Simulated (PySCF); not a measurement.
Positional isomers: propene cyano+silyl. Gas-phase values, no solvent. One relaxed conformer stands for each flexible species; it need not be the lowest. Strings in code marks are SMILES.

All values below come from PySCF with B3LYP-D3(BJ)/def2-TZVP. All candidates: neutral, multiplicity 1. B3LYP has the VWN-RPA correlation part, as in Gaussian. Delta-SCF ions had no search for a lower state. Excitations are Tamm–Dancoff values on a coarser integration grid. The basis has no diffuse functions, so Rydberg states are missing or too high.

```json
{
  "HOMO": "-7.50 eV",
  "brightest of the four lowest singlets (TDA)": "5.97 eV",
  "vertical ionisation energy (Delta-SCF)": "9.60 eV"
}
```

**Question.** Identify which member has these values.
A. `C/C([SiH3])=C\C#N`
B. `C/C(C#N)=C/[SiH3]`
C. `N#CC/C=C\[SiH3]`
D. `N#C/C=C\C[SiH3]`

**Answer.** D, `N#C/C=C\C[SiH3]`. The others give `C/C(C#N)=C/[SiH3]`: -7.84 eV, 6.15 eV, 9.91 eV; `C/C([SiH3])=C\C#N`: -7.83 eV, 6.13 eV, 9.93 eV; `N#CC/C=C\[SiH3]`: -8.06 eV, 6.99 eV, 10.20 eV
